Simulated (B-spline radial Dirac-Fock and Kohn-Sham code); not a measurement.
# Magnetic form factor of the 4f shell of Np⁴⁶⁺

System: neptunium as Np⁴⁶⁺, configuration [Kr] 4d10 4f1.

Model: configuration-average Dirac-Fock orbitals. Program: a radial atomic solver. ⟨j_K⟩ is the integral of the 4f radial density with the spherical Bessel function j_K(4πsr), s = sin θ/λ.

Hund's rules give S = 1/2, L = 3, J = 5/2 for 4f1, so g = 0.857, and the dipole approximation is F = ⟨j0⟩ + C₂⟨j2⟩ with C₂ = (2 − g)/g = 1.333.

```csv
s (Å⁻¹),⟨j0⟩,⟨j2⟩,⟨j4⟩,⟨j6⟩,F (dipole)
0,1.0000,0.0000,0.0000,0.0000,1.0000
0.05,0.9982,0.0007,0.0000,0.0000,0.9992
0.1,0.9929,0.0028,0.0000,0.0000,0.9967
0.15,0.9840,0.0064,0.0000,0.0000,0.9925
0.2,0.9718,0.0112,0.0000,0.0000,0.9868
0.25,0.9563,0.0173,0.0001,0.0000,0.9794
0.3,0.9376,0.0246,0.0002,0.0000,0.9704
0.35,0.9160,0.0330,0.0004,0.0000,0.9600
0.4,0.8916,0.0424,0.0007,0.0000,0.9481
0.45,0.8647,0.0525,0.0011,0.0000,0.9348
0.5,0.8355,0.0634,0.0017,0.0000,0.9201
0.6,0.7715,0.0867,0.0034,0.0001,0.8871
0.7,0.7016,0.1110,0.0059,0.0002,0.8496
0.8,0.6281,0.1352,0.0095,0.0004,0.8085
0.9,0.5533,0.1583,0.0141,0.0008,0.7643
1,0.4790,0.1792,0.0199,0.0014,0.7179
1.1,0.4072,0.1972,0.0267,0.0022,0.6701
1.2,0.3391,0.2118,0.0345,0.0034,0.6215
1.4,0.2186,0.2297,0.0520,0.0069,0.5249
1.6,0.1227,0.2325,0.0704,0.0123,0.4328
```

Radial moments of the shell: ⟨r²⟩ = 0.09696, ⟨r⁴⟩ = 0.01477, ⟨r⁶⟩ = 0.003259 in powers of bohr.

Values without a named source are computed, but for edge energies of neutral atoms, which are taken from tables.
